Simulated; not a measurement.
Bk XIII, configuration [Hg] 5f3 6p2 (the NIST ground configuration). Calculated with a radial shooting solver on a logarithmic mesh with Libxc functionals: scalar-relativistic Kohn-Sham, exchange-only LDA, spin-polarised, spherical densities, point nucleus; open shells are filled with parallel spins first (spin-orbit coupling, left out, can overturn this in heavy ions).

Unscreened Slater integrals over Kohn-Sham orbitals (eV). They are taken over the spin-up orbitals.

| integral | value |
|---|---|
| F0(6p,6p) | 18.188 |
| F2(6p,6p) | 10.046 |
| F0(6p,5f) | 20.591 |
| F2(6p,5f) | 9.2146 |
| G2(6p,5f) | 4.8781 |
| G4(6p,5f) | 3.9216 |
| F0(6p,6s) | 19.272 |
| G1(6p,6s) | 12.294 |
| F0(6p,5d) | 21.593 |
| F2(6p,5d) | 8.1155 |
| G1(6p,5d) | 2.3899 |
| G3(6p,5d) | 2.3863 |
| F0(5f,5f) | 25.914 |
| F2(5f,5f) | 13.457 |
| F4(5f,5f) | 9.0235 |
| F6(5f,5f) | 6.7181 |
| F0(5f,6s) | 22.579 |
| G3(5f,6s) | 6.3959 |
| F0(5f,5d) | 28.401 |
| F2(5f,5d) | 14.401 |
| F4(5f,5d) | 9.5892 |
| G1(5f,5d) | 17.681 |
| G3(5f,5d) | 11.110 |
| G5(5f,5d) | 8.0057 |
| F0(6s,6s) | 20.723 |
| F0(6s,5d) | 23.943 |
| G2(6s,5d) | 4.2742 |
| F0(5d,5d) | 31.936 |
| F2(5d,5d) | 16.968 |
| F4(5d,5d) | 11.628 |

Derived for the open shells (J is the average intra-shell exchange parameter used in DFT+U). 5f: F4/F2 = 0.671, F6/F2 = 0.499, J = (286 F2 + 195 F4 + 250 F6)/6435 = 1.133 eV. 6p: J = F2/5 = 2.009 eV.

Run time: the run behind this took 0.33 s of wall time on one thread (processor not recorded).
